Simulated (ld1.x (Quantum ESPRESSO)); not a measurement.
## What the settings do to the ultrasoft potential of At (Z = 85)

Base potential:

ld1.x (Quantum ESPRESSO) 7.5 input, shortened:

```
&input
   title='At', zed=85., rel=1, dft='PBE', iswitch=3,
   config='[Xe] 4f14 5d10 6s2 6p5'
 /
 &inputp
   pseudotype=3, tm=.true., lloc=-1, rcloc=1.20,
   nlcc=.true., new_core_ps=.true., rcore=0.80,
   which_augfun='PSQ', rmatch_augfun_nc=.true.
 /
6
6S  1  0   2.00   0.00  1.20  1.70  0.0
6S  1  0   0.00  -1.10  1.20  1.70  0.0
6P  2  1   5.00   0.00  1.40  1.95  0.0
6P  2  1   0.00   3.45  1.40  1.95  0.0
5D  3  2  10.00   0.00  0.90  1.20  0.0
5D  3  2   0.00  -0.45  0.90  1.20  0.0
 &test
   configts(1)='5d10 6s2 6p5'
 /
```

All-electron outer shells of the reference configuration (PBE, scalar-relativistic, ld1.x):

| shell | level (eV) | outermost node (bohr) | outermost maximum (bohr) |
| --- | --- | --- | --- |
| 5s | -186.52 | 0.43 | 0.74 |
| 5p | -116.83 | 0.46 | 0.82 |
| 5d | -39.62 | 0.49 | 0.97 |
| 6s | -19.37 | 0.93 | 1.70 |
| 6p | -6.67 | 1.07 | 2.19 |

Cutoffs, loose and tight: the cutoffs (Ry, on a coarse ladder) from which the occupation-weighted sum of valence levels, in a spherical-Bessel basis at the reference potential, stays within 10 and 1 mRy of its value at 400 Ry. They do not see the model core or the augmentation charge, which bear on the density cutoff. Test errors are all-electron minus pseudo excitation energies from the reference, over the configurations 5d10 6s2 6p4; 5d10 6s2 6p3; 5d10 6s2 6p2; 5d9 6s2 6p5; 5d10 6s1 6p5; 5d10 6s1 6p6; 5d9 6s2 6p6. A dash means not determined; rows that change the core or the reference have their own tests.

A true bound ghost makes a file unfit for plane-wave use even where its test errors are small: the radial tests pick states by their node count and pass the ghost by.

| change | outcome | cutoff, loose | cutoff, tight | bound ghosts | largest test error (meV) |
| --- | --- | --- | --- | --- | --- |
| base | generated | 80 Ry | 180 Ry | s, p | -61 |
| core correction none | generated | 80 Ry | 180 Ry | s, p | +57 |
| core correction Bessel-smoothed model core inside 0.52 bohr | generated | 80 Ry | 180 Ry | s, p | -62 |
| core correction Bessel-smoothed model core inside 0.60 bohr | generated | 80 Ry | 180 Ry | s, p | -62 |
| core correction Bessel-smoothed model core inside 0.88 bohr | generated | 80 Ry | 180 Ry | s, p | -61 |
| core correction Bessel-smoothed model core inside 1.04 bohr | generated | 80 Ry | 180 Ry | s, p | -60 |
| core correction Bessel-smoothed model core inside 1.18 bohr | generated | 80 Ry | 180 Ry | s, p | -60 |
| core correction Bessel-smoothed model core inside 1.32 bohr | generated | 80 Ry | 180 Ry | s, p | -59 |
| core correction Bessel-smoothed model core inside 1.44 bohr | generated | 80 Ry | 180 Ry | s, p | -58 |

Timing: 9 timed runs behind this took 3.5 to 3.8 s of wall time each (median 3.7 s), on one thread (processor not recorded).
